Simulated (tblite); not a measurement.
Record of a relaxation.

Species: C3H7FGeSe.
Numbering: `[CH3:1][C@@H:2]1[Se:3][CH2:4][Ge@@H:5]1[F:6]` (hydrogens: H7, H8, H9 on C1; H10 on C2; H11, H12 on C4; H13 on Ge5)

Computed with GFN2-xTB (tblite), gas phase: L-BFGS steps from a force-field or distance-geometry start until the largest atomic force falls under 0.01 eV/Å. 11 of its 84 geometries are shown.

Step 0: E = -539.0590 eV, largest atomic force 2.806 eV/Å
```
atom  x, y, z in Å  |  force x, y, z in eV/Å
C1      1.804    0.269    0.003    0.549   0.000   0.138
C2      0.575   -0.412    0.599    2.385   0.292   1.450
Se3    -0.042   -1.879   -0.530   -0.512   0.180   0.086
C4     -1.629   -0.711   -0.582   -1.949  -0.468  -0.729
Ge5    -0.991    0.715    0.562   -0.589   0.005   0.590
F6     -0.728    2.192   -0.361   -0.106   0.048   0.202
H7      2.074    1.157    0.616   -0.091  -0.511  -0.370
H8      1.588    0.610   -1.030    0.153  -0.198   0.580
H9      2.658   -0.437   -0.013   -0.310   0.447  -0.102
H10     0.777   -0.774    1.645    0.180   0.082  -0.831
H11    -2.510   -1.225   -0.122    0.449   0.185  -0.759
H12    -1.840   -0.362   -1.600   -0.240  -0.474   0.084
H13    -1.740    0.857    1.916    0.082   0.413  -0.340
```

Step 8: E = -539.5832 eV, largest atomic force 0.239 eV/Å
```
atom  x, y, z in Å  |  force x, y, z in eV/Å
C1      1.888    0.277    0.029   -0.020   0.022  -0.054
C2      0.686   -0.386    0.675    0.188   0.057  -0.054
Se3    -0.124   -1.820   -0.468    0.006  -0.195  -0.052
C4     -1.773   -0.715   -0.642    0.056  -0.095   0.033
Ge5    -1.023    0.653    0.595   -0.105  -0.099   0.081
F6     -0.777    2.169   -0.266   -0.028   0.061   0.051
H7      2.164    1.170    0.601    0.041  -0.206  -0.073
H8      1.616    0.594   -0.980    0.110   0.031   0.058
H9      2.745   -0.403   -0.040   -0.178   0.140   0.077
H10     0.931   -0.811    1.651    0.004   0.050  -0.074
H11    -2.619   -1.282   -0.255   -0.037   0.068  -0.074
H12    -1.951   -0.442   -1.682    0.030   0.030   0.114
H13    -1.768    0.997    1.884   -0.068   0.136  -0.033
```

Step 17: E = -539.6100 eV, largest atomic force 0.062 eV/Å
```
atom  x, y, z in Å  |  force x, y, z in eV/Å
C1      1.893    0.280    0.013   -0.025  -0.014   0.007
C2      0.693   -0.387    0.651    0.008   0.023   0.014
Se3    -0.127   -1.856   -0.458   -0.011   0.006   0.008
C4     -1.770   -0.744   -0.627    0.011   0.038   0.024
Ge5    -1.040    0.632    0.618    0.000  -0.014   0.017
F6     -0.805    2.164   -0.221   -0.017   0.029  -0.031
H7      2.181    1.149    0.607    0.007  -0.049  -0.021
H8      1.652    0.622   -0.994    0.024  -0.013   0.033
H9      2.736   -0.410   -0.036   -0.028   0.037  -0.041
H10     0.954   -0.802    1.625    0.009  -0.013   0.008
H11    -2.646   -1.288   -0.281    0.020  -0.024  -0.033
H12    -1.920   -0.427   -1.658    0.016  -0.009   0.010
H13    -1.806    1.067    1.866   -0.014   0.003   0.008
```

Step 25: E = -539.6120 eV, largest atomic force 0.054 eV/Å
```
atom  x, y, z in Å  |  force x, y, z in eV/Å
C1      1.891    0.277    0.010   -0.005  -0.009   0.013
C2      0.693   -0.387    0.657    0.012   0.012  -0.013
Se3    -0.128   -1.856   -0.447    0.025  -0.002   0.014
C4     -1.764   -0.741   -0.622   -0.007   0.023  -0.002
Ge5    -1.042    0.639    0.627   -0.006  -0.042  -0.011
F6     -0.822    2.168   -0.230   -0.010  -0.017   0.006
H7      2.192    1.136    0.611    0.012  -0.015  -0.028
H8      1.648    0.627   -0.994   -0.017   0.001   0.051
H9      2.730   -0.416   -0.057   -0.025   0.002  -0.012
H10     0.959   -0.805    1.629    0.003   0.026  -0.005
H11    -2.640   -1.298   -0.297   -0.007   0.016   0.007
H12    -1.903   -0.419   -1.652    0.013   0.008  -0.010
H13    -1.819    1.076    1.870    0.012  -0.003  -0.011
```

Step 33: E = -539.6144 eV, largest atomic force 0.038 eV/Å
```
atom  x, y, z in Å  |  force x, y, z in eV/Å
C1      1.886    0.273    0.008    0.002   0.011  -0.010
C2      0.694   -0.381    0.672    0.034  -0.007  -0.015
Se3    -0.123   -1.859   -0.425    0.009  -0.008   0.025
C4     -1.752   -0.739   -0.623   -0.014   0.011   0.000
Ge5    -1.046    0.634    0.635   -0.004  -0.001  -0.019
F6     -0.855    2.155   -0.240    0.019   0.013   0.006
H7      2.227    1.116    0.610   -0.007  -0.013   0.005
H8      1.618    0.645   -0.980    0.006   0.009   0.000
H9      2.708   -0.436   -0.097   -0.027   0.006  -0.006
H10     0.968   -0.790    1.645   -0.007   0.005   0.010
H11    -2.636   -1.292   -0.318   -0.013  -0.001  -0.007
H12    -1.868   -0.403   -1.652    0.005  -0.018  -0.012
H13    -1.826    1.079    1.869   -0.005  -0.006   0.023
```

Step 42: E = -539.6165 eV, largest atomic force 0.034 eV/Å
```
atom  x, y, z in Å  |  force x, y, z in eV/Å
C1      1.878    0.273    0.000    0.003   0.006  -0.007
C2      0.691   -0.371    0.682    0.026  -0.006  -0.007
Se3    -0.128   -1.874   -0.376   -0.017  -0.007   0.005
C4     -1.744   -0.742   -0.629   -0.003   0.020   0.007
Ge5    -1.052    0.635    0.635   -0.008  -0.007  -0.032
F6     -0.851    2.160   -0.235    0.000   0.008   0.018
H7      2.255    1.089    0.618    0.006  -0.012  -0.005
H8      1.596    0.683   -0.969   -0.017  -0.010   0.002
H9      2.677   -0.454   -0.150   -0.007   0.018   0.008
H10     0.973   -0.759    1.661    0.001  -0.006   0.010
H11    -2.646   -1.282   -0.347    0.016  -0.004   0.006
H12    -1.826   -0.419   -1.666    0.009   0.001   0.007
H13    -1.827    1.061    1.882   -0.009  -0.001  -0.012
```

Step 50: E = -539.6171 eV, largest atomic force 0.021 eV/Å
```
atom  x, y, z in Å  |  force x, y, z in eV/Å
C1      1.874    0.273   -0.004    0.007  -0.003  -0.002
C2      0.692   -0.371    0.686    0.012   0.004   0.003
Se3    -0.134   -1.881   -0.357    0.008  -0.001  -0.006
C4     -1.740   -0.741   -0.631    0.009   0.009   0.006
Ge5    -1.049    0.637    0.633   -0.016  -0.005  -0.013
F6     -0.849    2.170   -0.223    0.003  -0.003   0.007
H7      2.263    1.081    0.616   -0.016   0.004  -0.010
H8      1.581    0.690   -0.967    0.002  -0.009   0.006
H9      2.670   -0.454   -0.166   -0.006  -0.006  -0.008
H10     0.976   -0.753    1.667    0.007  -0.002   0.008
H11    -2.644   -1.278   -0.352    0.005   0.017  -0.008
H12    -1.811   -0.423   -1.670   -0.001  -0.010   0.008
H13    -1.834    1.054    1.874   -0.015   0.004   0.009
```

Step 58: E = -539.6176 eV, largest atomic force 0.017 eV/Å
```
atom  x, y, z in Å  |  force x, y, z in eV/Å
C1      1.869    0.270   -0.010   -0.002   0.001  -0.002
C2      0.693   -0.371    0.694    0.004   0.009   0.004
Se3    -0.134   -1.886   -0.340   -0.002  -0.009   0.006
C4     -1.731   -0.738   -0.634    0.003  -0.003   0.001
Ge5    -1.050    0.637    0.636    0.000   0.017   0.002
F6     -0.845    2.177   -0.207    0.004  -0.011   0.006
H7      2.267    1.076    0.607   -0.001   0.011  -0.006
H8      1.564    0.689   -0.968   -0.002  -0.002  -0.005
H9      2.660   -0.459   -0.185    0.001  -0.006   0.006
H10     0.985   -0.747    1.675   -0.001  -0.003   0.001
H11    -2.641   -1.266   -0.359   -0.005  -0.008  -0.009
H12    -1.790   -0.429   -1.676   -0.003   0.013  -0.003
H13    -1.854    1.046    1.870    0.004  -0.007  -0.002
```

Step 66: E = -539.6180 eV, largest atomic force 0.015 eV/Å
```
atom  x, y, z in Å  |  force x, y, z in eV/Å
C1      1.862    0.269   -0.016   -0.002  -0.007  -0.002
C2      0.693   -0.368    0.702    0.006  -0.007  -0.001
Se3    -0.137   -1.890   -0.320   -0.005   0.003  -0.005
C4     -1.724   -0.734   -0.636    0.003  -0.013  -0.003
Ge5    -1.051    0.636    0.643    0.002   0.013   0.001
F6     -0.832    2.179   -0.191   -0.008  -0.002   0.004
H7      2.265    1.084    0.587   -0.010  -0.003   0.000
H8      1.551    0.677   -0.977   -0.004  -0.007  -0.001
H9      2.651   -0.463   -0.187    0.013   0.007  -0.002
H10     0.994   -0.741    1.682   -0.002   0.009   0.008
H11    -2.638   -1.260   -0.376   -0.012   0.002  -0.002
H12    -1.770   -0.422   -1.678    0.010   0.003  -0.005
H13    -1.869    1.034    1.871    0.010   0.001   0.005
```

Step 75: E = -539.6187 eV, largest atomic force 0.038 eV/Å
```
atom  x, y, z in Å  |  force x, y, z in eV/Å
C1      1.853    0.264   -0.027   -0.006  -0.001   0.002
C2      0.693   -0.370    0.711    0.015  -0.005  -0.004
Se3    -0.144   -1.900   -0.294   -0.017   0.017   0.016
C4     -1.715   -0.728   -0.640    0.020  -0.029  -0.015
Ge5    -1.052    0.633    0.654    0.008   0.028  -0.001
F6     -0.825    2.185   -0.165   -0.017  -0.008   0.005
H7      2.243    1.099    0.556   -0.005   0.002  -0.011
H8      1.531    0.642   -0.997    0.007   0.003   0.009
H9      2.654   -0.459   -0.184   -0.015   0.002   0.010
H10     1.002   -0.726    1.694    0.003  -0.018  -0.008
H11    -2.641   -1.247   -0.407   -0.003   0.009   0.004
H12    -1.729   -0.410   -1.681    0.000   0.001  -0.010
H13    -1.873    1.018    1.882    0.010  -0.002   0.003
```

Step 83: E = -539.6194 eV, largest atomic force 0.008 eV/Å
```
atom  x, y, z in Å  |  force x, y, z in eV/Å
C1      1.840    0.258   -0.037    0.002   0.001   0.001
C2      0.693   -0.372    0.722    0.002  -0.002  -0.003
Se3    -0.156   -1.911   -0.256   -0.003   0.005   0.000
C4     -1.700   -0.721   -0.647    0.000  -0.003   0.001
Ge5    -1.051    0.633    0.663   -0.002   0.003   0.001
F6     -0.835    2.195   -0.140   -0.003   0.004   0.000
H7      2.223    1.111    0.522    0.004   0.003   0.003
H8      1.509    0.612   -1.013    0.001  -0.003  -0.002
H9      2.649   -0.458   -0.183    0.000  -0.004   0.001
H10     1.015   -0.720    1.703    0.002   0.004  -0.002
H11    -2.640   -1.226   -0.440   -0.002   0.002  -0.001
H12    -1.680   -0.403   -1.688   -0.001  -0.001   0.003
H13    -1.872    1.000    1.897    0.000  -0.007  -0.003
```

Question: Summarise the path.

Answer: The energy falls by 54.07 kJ/mol from step 0 to step 83; nine tenths of that is first reached at step 7. It falls at every step. The largest force goes from 2.806 to 0.008 eV/Å. Among the bonds C2–Ge5 changes most, from 1.930 to 2.013 Å; the atoms move by 0.203 Å rms after alignment.

Question: Follow the three bonds and two angles with the largest change from start to end.

Answer: 
| step | E above end (kJ/mol) | largest force (eV/Å) | C2–Ge5 (Å) | C2–Se3 (Å) | C4–Ge5 (Å) | F6–Ge5–H13 (°) | Se3–C2–Ge5 (°) |
| --- | --- | --- | --- | --- | --- | --- | --- |
| 0 | 54.07 | 2.806 | 1.930 | 1.952 | 1.936 | 116.8 | 99.8 |
| 4 | 14.55 | 0.999 | 1.997 | 2.031 | 1.974 | 111.3 | 91.2 |
| 7 | 4.35 | 0.267 | 1.996 | 2.011 | 1.988 | 106.8 | 89.7 |
| 11 | 1.98 | 0.149 | 2.012 | 2.015 | 1.992 | 104.8 | 90.4 |
| 14 | 1.25 | 0.154 | 2.005 | 2.025 | 1.993 | 102.5 | 90.2 |
| 18 | 0.87 | 0.054 | 2.012 | 2.013 | 1.993 | 102.0 | 90.6 |
| 22 | 0.78 | 0.044 | 2.010 | 2.014 | 1.993 | 101.9 | 90.6 |
| 25 | 0.71 | 0.054 | 2.016 | 2.014 | 1.996 | 102.1 | 90.7 |
| 29 | 0.58 | 0.061 | 2.019 | 2.011 | 1.993 | 102.0 | 90.6 |
| 32 | 0.50 | 0.045 | 2.014 | 2.013 | 1.991 | 101.8 | 90.6 |
| 36 | 0.44 | 0.044 | 2.017 | 2.015 | 1.990 | 101.9 | 90.4 |
| 40 | 0.32 | 0.065 | 2.012 | 2.011 | 1.993 | 102.3 | 90.5 |
| 43 | 0.26 | 0.026 | 2.014 | 2.013 | 1.994 | 102.7 | 90.5 |
| 47 | 0.24 | 0.026 | 2.014 | 2.013 | 1.991 | 102.5 | 90.4 |
| 51 | 0.21 | 0.027 | 2.013 | 2.013 | 1.994 | 102.4 | 90.4 |
| 54 | 0.19 | 0.015 | 2.015 | 2.013 | 1.992 | 102.3 | 90.4 |
| 58 | 0.17 | 0.017 | 2.015 | 2.012 | 1.992 | 102.3 | 90.4 |
| 61 | 0.16 | 0.021 | 2.015 | 2.013 | 1.993 | 102.4 | 90.4 |
| 65 | 0.14 | 0.021 | 2.014 | 2.013 | 1.992 | 102.6 | 90.3 |
| 69 | 0.12 | 0.031 | 2.015 | 2.011 | 1.993 | 102.7 | 90.2 |
| 72 | 0.09 | 0.022 | 2.014 | 2.013 | 1.993 | 102.8 | 90.2 |
| 76 | 0.05 | 0.041 | 2.013 | 2.011 | 1.991 | 102.7 | 90.2 |
| 79 | 0.01 | 0.018 | 2.013 | 2.010 | 1.993 | 102.7 | 90.1 |
| 83 | 0.00 | 0.008 | 2.013 | 2.011 | 1.993 | 102.7 | 90.1 |

The cost below is that of the whole relaxation. On one thread, Arm Neoverse N1 (aarch64), on a shared host, this took 0.86 s wall.
